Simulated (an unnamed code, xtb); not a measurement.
One start, two levels: C2H8FSi2 (charge +1), drawn as C[SiH2][SiH2][CH+]F.

```xyz
13

C     -0.0116     2.1442    -0.4789
Si    -1.2324     0.8093    -0.1347
Si    -0.2333    -1.1744    -0.3570
C      1.2061    -1.2731     0.8264
F      0.5968     2.2116    -1.6904
H      0.2266     2.8716     0.2891
H     -2.3496     0.9065    -1.0855
H     -1.7374     0.9495     1.2389
H     -1.1939    -2.2454    -0.0541
H      0.2558    -1.3227    -1.7354
H      1.9289    -0.4634     0.5966
H      0.8380    -1.1562     1.8663
H      1.7060    -2.2574     0.7187
```
Charge +1, spin multiplicity 1.

With GFN2-xTB (xtb) the first stationary point (minimum) lies 51.1 kcal/mol below the start; it rearranges (lost Si2–Si3; formed C1–Si3); point group C1.

**Question.** What does PBE-D3(BJ)/def2-TZVP, restricted (unnamed code) give from the same start?

**Answer.** A different structure: the first stationary point (minimum) lies 40.3 kcal/mol below the start; it rearranges (formed C1–Si3, Si2–H9); point group C1.
Bond lengths (Å): C1–Si2 1.908, C1–Si3 1.902, C1–F5 1.385, C1–H6 1.099, Si2–Si3 2.550, Si2–H7 1.482, Si2–H8 1.484, Si2–H9 1.660, Si3–C4 1.846, Si3–H9 1.734, Si3–H10 1.484, C4–H11 1.102, C4–H12 1.098, C4–H13 1.099; angles (°): Si2–C1–Si3 84.0, Si2–C1–F5 113.7, Si2–C1–H6 115.0, Si3–C1–F5 114.1, Si3–C1–H6 116.1, F5–C1–H6 111.4, C1–Si2–Si3 47.9, C1–Si2–H7 116.7, C1–Si2–H8 118.4, C1–Si2–H9 90.3, Si3–Si2–H7 116.5, Si3–Si2–H8 115.2, Si3–Si2–H9 42.4, H7–Si2–H8 121.0 (the first ones only). PBE-D3(BJ): Another start of this set ends 63.8 kcal/mol lower at this level (bonds 5 C–H, 3 C–Si, 1 F–Si, 4 H–Si, 1 Si–Si; C1). Bonds are judged by distance (1.2 times the sum of covalent radii, 1.32 for bridging hydrogen, 1.5 where pieces are held stiffly; atoms across a flat four-ring of two O, N, S or halogen bridges, and doubly bridged s-block atoms, are not joined).
